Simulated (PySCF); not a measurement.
# NMR parameters of Cu(hfac)(cod)

Cu(hfac)(cod), C13H13CuF6O2, point group C1.

Bonds: Cu1-O2, Cu1-O14, Cu1-C16, Cu1-C17, Cu1-C18, Cu1-C19, O2-C3, C3-C4, C3-C8, C4-F5, C4-F6, C4-F7, C8-C9, C9-C10, C9-O14, C10-F11, C10-F12, C10-F13, C16-C17, C16-C20, C17-C21, C18-C19, C18-C22, C19-C23, C20-C22, C21-C23. C8 carries H15; C16 carries H24; C17 carries H25; C18 carries H26; C19 carries H27; C20 carries H28, H29; C21 carries H30, H31; C22 carries H32, H33; C23 carries H34, H35.

GIAO calculations in PySCF 2.14 on the PBE0-D3(BJ)/def2-SVP structure: isolated species, non-relativistic, equivalent atoms averaged; basis pcSseg-1 (pcSseg-2 on Cu).

Problem. Give the isotropic shieldings (ppm) with PBE0.

Solution. 
```json
{"atoms": "Cu1", "environment": "Cu bonded to 4 C, 2 O", "PBE0": "230"}
{"atoms": "F5/F6/F7/F11/F12/F13", "environment": "fluorine bonded to C", "PBE0": "268.9"}
{"atoms": "O2/O14", "environment": "oxygen bonded to C, Cu", "PBE0": "-13.5"}
{"atoms": "C3/C9", "environment": "carbon bonded to 2 C, O", "PBE0": "-0.2"}
{"atoms": "C16/C17/C18/C19", "environment": "carbon bonded to 2 C, Cu, H", "PBE0": "61.7"}
{"atoms": "C4/C10", "environment": "carbon bonded to C, 3 F", "PBE0": "61.8"}
{"atoms": "C8", "environment": "carbon bonded to 2 C, H", "PBE0": "92.4"}
{"atoms": "C20/C21/C22/C23", "environment": "carbon bonded to 2 C, 2 H", "PBE0": "152.9"}
{"atoms": "H15", "environment": "hydrogen on a carbon bonded to 2 C", "PBE0": "24.96"}
{"atoms": "H24/H25/H26/H27", "environment": "hydrogen on a carbon bonded to 2 C, Cu", "PBE0": "25.69"}
{"atoms": "H28/H29/H30/H31/H32/H33/H34/H35", "environment": "hydrogen on a carbon bonded to 2 C", "PBE0": "28.81"}
{"atoms": "HOMO–LUMO gap (eV)", "environment": "–", "PBE0": "4.73"}
```

Problem. And the chemical shifts, against references computed in the same way?

Solution. 
```json
{"atoms": "F5/F6/F7/F11/F12/F13", "nucleus, reference": "¹⁹F, CFCl3", "PBE0": "-91.7"}
{"atoms": "O2/O14", "nucleus, reference": "¹⁷O, H2O", "PBE0": "348.1"}
{"atoms": "C3/C9", "nucleus, reference": "¹³C, TMS", "PBE0": "184.6"}
{"atoms": "C16/C17/C18/C19", "nucleus, reference": "¹³C, TMS", "PBE0": "122.7"}
{"atoms": "C4/C10", "nucleus, reference": "¹³C, TMS", "PBE0": "122.6"}
{"atoms": "C8", "nucleus, reference": "¹³C, TMS", "PBE0": "92.0"}
{"atoms": "C20/C21/C22/C23", "nucleus, reference": "¹³C, TMS", "PBE0": "31.5"}
{"atoms": "H15", "nucleus, reference": "¹H, TMS", "PBE0": "6.31"}
{"atoms": "H24/H25/H26/H27", "nucleus, reference": "¹H, TMS", "PBE0": "5.57"}
{"atoms": "H28/H29/H30/H31/H32/H33/H34/H35", "nucleus, reference": "¹H, TMS", "PBE0": "2.46"}
```

The averaged F atoms aren't alike in the static structure (σ from 262 to 277 ppm); the average presumes fast exchange among these sites. Unscaled 19F shifts against computed CFCl3 carry errors that often reach 10 to 50 ppm. Unscaled 17O shifts of doubly bonded oxygen tend to come out too high, by tens of ppm or more. Experimental scales use liquid or dissolved standards, which lie at an offset from isolated H2O (liquid H2O: subtract about 36 ppm).

The PBE0/pcSseg-1 Cu:pcSseg-2 NMR shielding run behind this (35 atoms in its input) took 5.2 min on 2 threads of Intel Xeon 6975P-C, with a peak memory of 5.4 GiB. The host was shared with other jobs, which can slow a run.
